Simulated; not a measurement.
Calculated with an electronic-structure code (gas phase, PBE0-D4/def2-TZVP geometries, no zero-point term in ΔE). CCSD(T)/CBS adds triple-zeta CCSD(T) − MP2 to the extrapolated MP2 energy (def2 sets, frozen cores). Functionals use def2-TZVPP. Open shells (•) are unrestricted, without spin–orbit coupling. def2 core potentials past Kr. For Sn outer-core shells are correlated without core-valence functions, which leaves a few kJ/mol of doubt a bond. One conformer a species, not always the lowest.

Reaction (homolysis of the O–Sn bond): `C#[C][SnH2][O]C` → `C[O]`• + `C#[C][SnH2]`•

CCSD(T)/CBS gives +362.9 kJ/mol.

(1) Another level gave +328.2 kJ/mol. Which?
A. r2SCAN/def2-TZVPP
B. SCS-MP2/def2-TZVPP
C. RPA@PBE/def2-TZVPP
D. ωB97X-V/def2-TZVPP

Largest T1 diagnostic among the species: 0.019.

## Answers

(1) C. RPA@PBE/def2-TZVPP 328.2, ωB97X-V 339.4, SCS-MP2/def2-TZVPP 372.8, r2SCAN 308.7 kJ/mol.

In def2-TZVPP, CCSD(T) changes the Hartree–Fock value by +134.7 kJ/mol (the triples alone add +12.2 kJ/mol) and MP2 changes it by +177.2 kJ/mol; breaking electron pairs costs correlation energy, which Hartree–Fock lacks. At CCSD(T), def2-SVP lies −45.0 kJ/mol from the extrapolated value and def2-TZVPP −21.5 kJ/mol: correlation converges slowly with the basis, and small sets miss more of it in the bonded molecule than in its fragments.

CCSD(T)/CBS has its own doubt, a few kJ/mol and more with outer-core shells, so smaller differences from it don't rank the levels.

Wall-clock times of runs on species here (5 to 11 atoms): PBE0-D4/def2-TZVPP single point (3 runs), 2.3 to 3.7 s each; wB97X-V/def2-TZVPP single point (3 runs), 4.5 to 11 s each; PBE0-D4/def2-TZVP relaxation (3 runs), 18 to 35 s each; PBE0-D4/def2-TZVP vibrational analysis (3 runs), 23 s to 2.5 min each. They ran on 2 to 4 threads of Intel Xeon 6975P-C (where recorded). Some hosts were shared with other jobs. The program was a development build.
